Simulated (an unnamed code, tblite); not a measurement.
Series Gevinyl3X: gap (eV) at several levels, gas phase, relaxed structures; the unnamed code, xTB through tblite. The structures are stationary points that may keep the symmetry of their start.

```
                            species    state          geometry  GFN1-xTB  GFN2-xTB  PBE-D4/def2-SVP  r2SCAN-D4/def2-TZVP  PBE0-D4/def2-SVP  PBE0-D4/def2-TZVP
         Ge(vinyl)3(nBu) (C10H18Ge)  singlet  PBE0-D4/def2-SVP      4.42      4.50             5.18                 5.47              7.35               7.17
Ge(vinyl)3(pyrrolidide) (C10H17GeN)  singlet   PBE-D4/def2-SVP      2.85      2.95             3.15                 3.52              5.41               5.35
       Ge(vinyl)3(NEt2) (C10H19GeN)  singlet  PBE0-D4/def2-SVP      2.83      3.01             3.22                 3.57              5.56               5.44
      Ge(vinyl)3(NHtBu) (C10H19GeN)  singlet   PBE-D4/def2-SVP      3.15      3.21             3.40                 3.82              5.71               5.66
```

Task: Estimate the rows for Ge(vinyl)3(tBu) (C10H18Ge) (singlet, PBE-D4/def2-SVP geometry).

Result: 
```json
{"species": "Ge(vinyl)3(tBu) (C10H18Ge)", "state": "singlet", "geometry": "PBE-D4/def2-SVP", "GFN1-xTB": "3.94", "GFN2-xTB": "3.93", "PBE-D4/def2-SVP": "4.56", "r2SCAN-D4/def2-TZVP": "4.83", "PBE0-D4/def2-SVP": "6.65", "PBE0-D4/def2-TZVP": "6.52"}
```

Over the 5 species that have every level, the mean is 3.44 at GFN1-xTB, 3.52 at GFN2-xTB, 3.90 at PBE-D4/def2-SVP, 4.24 at r2SCAN-D4/def2-TZVP, 6.13 at PBE0-D4/def2-SVP, 6.03 at PBE0-D4/def2-TZVP. Orbital gaps grow with the share of exact exchange and aren't one observable across functionals.

Cost: 87 timed runs behind this (inputs of 29 to 31 atoms), on 1 to 4 threads of various AMD EPYC, Arm Neoverse and Intel Xeon processors. For example: PBE0-D4/def2-SVP relaxation in the unnamed code (2 runs), 1.9 to 2.6 min each on 4 threads. Each time covers all that its run computed. The hosts were shared with other jobs. The unnamed code was a development build.
